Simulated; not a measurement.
Reaction (ligand exchange at the Si–N bond): `BN([SiH3])CC=C` + `BN[SiH2]C` → `BN([SiH3])[SiH2]C` + `BNCC=C`

Computed with an electronic-structure code on PBE0-D4/def2-TZVP structures; ΔE is electronic, products minus reactants. CCSD(T)/CBS is the MP2 limit (def2-TZVPP, def2-QZVPP) plus CCSD(T) − MP2 in def2-TZVPP, frozen cores. This one scheme is used for every species. Functionals use def2-TZVPP. Each species was taken in one conformer, which may not be the lowest.

Question: Is it downhill or uphill in electronic energy at CCSD(T)/CBS, and by how much? (Estimate.)

Answer: Computed: Downhill: ΔE = -7.6 kJ/mol.

Question: What do these levels give: BHLYP-D4, PBE, r2SCAN0, LC-ωPBE, HF/def2-SVP, HF/def2-TZVPP? (An estimate is asked.)

Answer: the program gave: BHLYP-D4 -9.0, PBE -9.0, r2SCAN0 -9.1, LC-ωPBE -9.4, HF/def2-SVP -10.8, HF/def2-TZVPP -10.7 kJ/mol.

Largest T1 diagnostic among the species: 0.012.

In def2-TZVPP, CCSD(T) changes the Hartree–Fock value by +3.7 kJ/mol (the triples alone add +0.6 kJ/mol) and MP2 changes it by +4.7 kJ/mol. Leaving LDA and LC-ωPBE aside and taking each functional with its dispersion term where it has one, the values, not all of them listed here, spread over 2.5 kJ/mol, from BHLYP-D4 to BLYP-D4.

Wall times of runs on species here: PBE0-D4/def2-TZVP vibrational analysis (4 runs), 90 s to 3.8 min each. They ran on 2 to 4 threads of various AMD EPYC and Arm Neoverse processors (where recorded), plus one NVIDIA H100 GPU for one of the runs. Some shared hosts and GPUs; development build.
